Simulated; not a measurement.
## Worked example: SiBr4 + C3H8 → SiHBr3 + C3H7Br

Species: SiBr4 (tetrabromosilane) `Br[Si](Br)(Br)Br`, singlet; C3H8 (propane) `CCC`, singlet; SiHBr3 `Br[SiH](Br)Br`, singlet; C3H7Br (1-bromopropane) `CCCBr`, singlet. The partners trade Br for H: Si–Br and C–H bonds give way to Si–H and C–Br.

Shapes, held fixed at every level: PBE0-D4/def2-TZVP. Flexible molecules stand in one conformer, not always the lowest. Programs: an electronic-structure code. Electronic energies: no zero-point or thermal term.

At CCSD(T)/def2-TZVPP; 1 Eh = 2625.50 kJ/mol:

| species | energy (Eh) |
| --- | --- |
| SiBr4 | -10580.076149 |
| C3H8 | -118.915650 |
| SiHBr3 | -8007.918035 |
| C3H7Br | -2691.026243 |

Q: Work out ΔE of the reaction at this level.

A: 
1. Products less reactants: (-8007.918035) + (-2691.026243) − [(-10580.076149) + (-118.915650)] = 0.047521 Eh = +124.8 kJ/mol.

Other levels give +124.5 (CCSD/def2-TZVPP) to +134.1 kJ/mol (MP2/def2-TZVPP). No measured value is set beside it here. Relativity is left out for Br. Outer-core shells of Br are correlated in most correlated rows, in sets that cover them unevenly.

Run times: 24 timed runs behind this (inputs of 5 to 11 atoms) took 1.5 s to 3.4 min of wall time each (median 5.8 s), on 1 to 4 threads of various AMD EPYC, Arm Neoverse and Intel Xeon processors (where recorded), plus one NVIDIA H100 GPU for 2 of the runs. Some hosts and some GPUs were shared with other jobs. The program was a development build.
